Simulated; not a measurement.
Values are calculated unless marked as measured or tabulated.
Pu III, 92 electrons, occupied as [Xe] 4f14 5d10 5f6 6s1.5 6p6 6d0.5 (fractional occupations, a model configuration). Code: a radial shooting solver on a logarithmic mesh with Libxc functionals. Model: Dirac Kohn-Sham, PBEsol, spin-unpolarised, spherical densities, point nucleus; open shells fill j = l - 1/2 first.

Radial electron density D(r) = 4 pi r^2 rho(r):

```
   r/bohr * D(r) (the largest magnitude, 182, reaches the edge; | marks zero)
0.0008573 |      *
 0.001006 |       *
 0.001171 |         *
 0.001374 |           *
 0.001613 |             *
 0.001878 |                *
 0.002203 |                   *
 0.002586 |                      *
 0.003034 |                          *
 0.003532 |                              *
 0.004145 |                                  *
 0.004865 |                                     *
 0.005663 |                                        *
 0.006646 |                                          *
 0.007799 |                                            *
 0.009079 |                                            *
  0.01065 |                                           *
   0.0125 |                                         *
  0.01456 |                                       *
  0.01708 |                                      *
  0.02004 |                                       *
  0.02334 |                                         *
  0.02738 |                                              *
  0.03214 |                                                   *
  0.03741 |                                                      *
   0.0439 |                                                      *
  0.05152 |                                                   *
  0.05998 |                                              *
  0.07038 |                                            *
   0.0826 |                                             *
  0.09693 |                                                  *
   0.1128 |                                                     *
   0.1324 |                                                  *
   0.1554 |                                          *
   0.1809 |                                  *
   0.2123 |                                 *
   0.2491 |                                     *
     0.29 |                                      *
   0.3403 |                                 *
   0.3994 |                        *
    0.465 |                *
   0.5456 |             *
   0.6403 |            *
   0.7454 |          *
   0.8748 |        *
    1.027 |     *
    1.195 |    *
    1.402 |   *
    1.646 |  *
    1.916 | *
    2.248 |*
    2.639 |*
    3.096 *
    3.605 *
     4.23 *
    4.964 *
    5.779 *
    6.782 *
    7.958 *
```

D(r) has 4 maxima, at r = 0.00845, 0.0409, 0.114, 0.281 bohr, and minima at 0.0175, 0.0721, 0.202 bohr, inside which lie 2.08, 10.90, 30.25 electrons.

Cost: the run behind this needed 0.34 s of wall time on one thread (processor not recorded).
